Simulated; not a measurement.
Values are calculated unless marked as measured or tabulated.
All-electron atom: He+ in 2p1 (not the ground configuration). Code: a radial shooting solver on a logarithmic mesh with Libxc functionals. Model: non-relativistic Kohn-Sham, RPBE, spin-polarised, spherical densities, point nucleus; open shells are filled with parallel spins first.

Normalised radial functions P(r) = r R(r), r in bohr:

r         2p up
0.06335  0.0042
0.07676  0.0060
0.09226  0.0086
0.1109   0.0122
0.1333   0.0172
0.1615   0.0245
0.1942   0.0343
0.2334   0.0477
0.2828   0.0667
0.3399   0.0911
0.4086   0.1234
0.4911   0.1653
0.595    0.2207
0.7153   0.2848
0.8597   0.3578
1.033    0.4365
1.252    0.5180
1.505    0.5847
1.809    0.6261
2.175    0.6275
2.635    0.5767
3.167    0.4822
3.807    0.3632
4.613    0.2409
5.545    0.1419
6.665    0.0693
8.012    0.0272

2p up: eigenvalue -10.205 eV, 0 radial nodes, <r> = 2.49 bohr, 90 % of the charge inside 3.99 bohr.

Cost: the calculation behind this took 0.04 s of wall time on one thread (processor not recorded).
